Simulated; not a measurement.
Ge4+, configuration [Ar] 3d10 (the NIST ground configuration). All-electron calculation, Dirac Kohn-Sham, PBEsol, spin-unpolarised, spherical densities, point nucleus; speed of light set to 1370.36 atomic units (10 times the physical value, a model run). Program: a radial shooting solver on a logarithmic mesh with Libxc functionals.

Radial electron density D(r) = 4 pi r^2 rho(r):

r (bohr),D(r) (e/bohr)
0.005097,5.293
0.005747,6.455
0.006479,7.830
0.007247,9.326
0.008171,11.18
0.009213,13.29
0.01039,15.68
0.01162,18.14
0.0131,20.99
0.01477,24.00
0.01665,27.08
0.01863,29.91
0.021,32.77
0.02368,35.25
0.0267,37.20
0.02986,38.38
0.03367,38.86
0.03796,38.49
0.04246,37.45
0.04788,35.81
0.05398,33.96
0.06086,32.37
0.06808,31.55
0.07676,31.77
0.08654,33.30
0.09758,36.03
0.1091,39.21
0.1231,42.54
0.1387,44.83
0.1552,45.29
0.175,43.53
0.1973,39.61
0.2224,34.33
0.2488,29.32
0.2805,25.14
0.3163,23.11
0.3566,23.39
0.3989,25.11
0.4497,27.31
0.5071,28.59
0.5717,28.04
0.6395,25.73
0.721,21.75
0.8129,17.01
0.9093,12.63
1.025,8.543
1.156,5.377
1.303,3.151
1.458,1.791
1.644,0.9073
1.853,0.4218
2.089,0.1773
2.337,0.07081
2.635,0.02301

D(r) has 3 maxima, at r = 0.0339, 0.150, 0.524 bohr, and minima at 0.0709, 0.329 bohr, inside which lie 2.09, 11.00 electrons.

Time and hardware: the calculation behind this took 0.1 s of wall time on one thread (processor not recorded).
